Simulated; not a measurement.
A set of 12 reactions (substitution), with CCSD(T)/CBS values in kJ/mol:

| reaction | ΔE |
| --- | --- |
| `FC[CH](F)[SnH3]` + NH₃ → `N[CH](F)[SnH3]` + `CF` | 17.9 |
| `CCC#CCCCCC` + `C=CC(=O)O` → `C=CC(=O)OCCCC` + `CC#CCC` | 32.6 |
| `[CH3][Ga]([NH2])[OH]` + `C[O][Sn]([OH])([F])[F]` → `C[O][Sn]([F])([F])[O]C` + `[NH2][GaH][OH]` | 102.0 |
| `CN1[SiH2]C1O` + `C[SiH](N)N` → `CN[SiH](C)N` + `OC1N[SiH2]1` | 21.9 |
| `C=C=[CH][ZnH]` + H₂S → `C=C=CS` + `[ZnH2]` | 65.4 |
| `CB(O)O` + `[CH3][GeH2][SH]` → `C[S][GeH2][CH3]` + `OBO` | 47.8 |
| `C[Si](S)(Cl)Cl` + `OB(F)O[SiH3]` → `COB(F)O[SiH3]` + `S[SiH](Cl)Cl` | 111.9 |
| `C[Si](F)(F)CO` + `C[NH][SnH2][OH]` → `C[N](C)[SnH2][OH]` + `OC[SiH](F)F` | 88.7 |
| `CCCC(=O)OC` + H₂Te → `CCC[TeH]` + `COC=O` | 21.2 |
| `BC1C[SiH2][SiH2]1` + HCl → `ClC1C[SiH2][SiH2]1` + BH₃ | 72.1 |
| `CC1=NCCO1` + `C#CN` → `C#CNC` + `C1=NCCO1` | 59.0 |
| `C[SiH](O)C=O` + `OC=S` → `O=COC=S` + `C[SiH2]O` | -17.5 |

Calculated with an electronic-structure code (gas phase, PBE0-D4/def2-TZVP geometries, no zero-point term in ΔE). CCSD(T)/CBS adds triple-zeta CCSD(T) − MP2 to the extrapolated MP2 energy (def2 sets, frozen cores). This one scheme is used for every species. Functionals use def2-TZVPP. B3LYP here is the variant with VWN-RPA as its local correlation; programs differ in this. Elements past krypton have def2 core potentials. For Ga, Ge, Sn, Te outer-core shells are correlated without core-valence functions, which leaves a few kJ/mol of doubt a bond. Scalar relativity is left out up to krypton. One conformer a species, not always the lowest.

Task: Give the mean, mean absolute and largest difference (level minus CCSD(T)/CBS, kJ/mol) for: PBE-D4, r2SCAN-D4, PBE0-D4, ωB97X-V, ωB97M-V, PBE, r2SCAN, B3LYP, MP2/def2-TZVPP, CCSD/def2-TZVPP, CCSD(T)/def2-TZVPP, MP2/def2-QZVPP, MP2/CBS(def2), CCSD/CBS(def2). (Best estimate.)

Result: Computed: 
```csv
level,mean,mean absolute,largest
PBE-D4,-1.6,4.6,11.5
r2SCAN-D4,0.3,4.7,9.2
PBE0-D4,0.2,3.8,9.8
ωB97X-V,-2.7,4.9,11.9
ωB97M-V,0.1,3.5,10.9
PBE,-1.6,5.1,11.4
r2SCAN,0.2,4.7,8.7
B3LYP,-4.2,6.2,-12.1
MP2/def2-TZVPP,1.1,3.3,-7.6
CCSD/def2-TZVPP,-0.7,2.8,7.5
CCSD(T)/def2-TZVPP,-0.9,2.2,-5.5
MP2/def2-QZVPP,1.6,3.7,8.0
MP2/CBS(def2),2.0,4.1,9.3
CCSD/CBS(def2),0.1,1.2,-3.2
```

The largest T1 diagnostic in the set is 0.018, for `O=COC=S` (customary mark 0.02).

CCSD(T)/CBS is a level of theory with its own doubt, and the functionals carry their triple-zeta basis error, so these figures describe this set and don't rank the functionals.

Wall times of runs on species here (2 to 25 atoms): PBE-D4/def2-TZVPP single point (48 runs), 0.2 to 12 s each on 2 to 5 threads, plus one NVIDIA H100 GPU for 5 of the runs; wB97X-V/def2-TZVPP single point (48 runs), 0.45 to 18 s each on 2 to 5 threads, plus one NVIDIA H100 GPU for 5 of the runs; MP2/def2-QZVPP single point (34 runs), 3.3 to 52 s each on 2 to 5 threads, plus one NVIDIA H100 GPU for 6 of the runs; PBE0-D4/def2-TZVP vibrational analysis (35 runs), 1.5 s to 4.2 min each on 2 to 4 threads, plus one NVIDIA H100 GPU for 2 of the runs. They ran on various AMD EPYC, Arm Neoverse and Intel Xeon processors (where recorded). Some hosts and some GPUs were shared, and the program was a development build.
